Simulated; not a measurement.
The copper ion Cu3+, configuration [Ar] 3d8.

Method: non-relativistic Kohn-Sham, TPSS, spin-polarised, spherical densities, point nucleus; open shells are filled with parallel spins first; meta-GGA in the generalised Kohn-Sham scheme; computed with a radial shooting solver on a logarithmic mesh with Libxc functionals.

Energy parts (hartree):
total: -1638.10071
kinetic: 1636.98933
electron-nucleus: -3877.17779
Hartree: 668.01598
exchange-correlation: -65.92824

Orbitals (lengths in bohr, moments of r in powers of bohr; <r^-3> diverges for s and p1/2):
orbital	occ.	eigenvalue (hartree)	<r>	<r^4>	<r^2>	<r^-3>
1s up	1	-323.7350	0.05287	0.00003576	0.003746	-
1s down	1	-323.7351	0.05287	0.00003576	0.003746	-
2s up	1	-40.09407	0.2385	0.007784	0.06702	-
2s down	1	-40.05094	0.2383	0.007759	0.06692	-
2p up	3	-35.30414	0.2079	0.005648	0.05294	672.6
2p down	3	-35.26955	0.2077	0.005625	0.05285	673.6
3s up	1	-5.85754	0.7141	0.5561	0.5877	-
3s down	1	-5.76287	0.7156	0.5619	0.5903	-
3p up	3	-4.35786	0.7396	0.7151	0.6431	87.04
3p down	3	-4.26403	0.7421	0.7281	0.6478	86.32
3d up	5	-1.84421	0.8463	1.916	0.9083	9.165
3d down	3	-1.75514	0.8597	2.095	0.9421	8.991

The highest occupied level is 3d down at -47.760 eV. The electron density at the nucleus is 1.664e+04 e/bohr^3. Summed over all electrons, <r^2> = 12.88 bohr^2, which gives a Langevin (diamagnetic) susceptibility term of -10.2 x 10^-6 cm^3/mol. Virial ratio -V/T = 2.00068.

Cost: the calculation behind this took 0.18 s of wall time on one thread (processor not recorded).
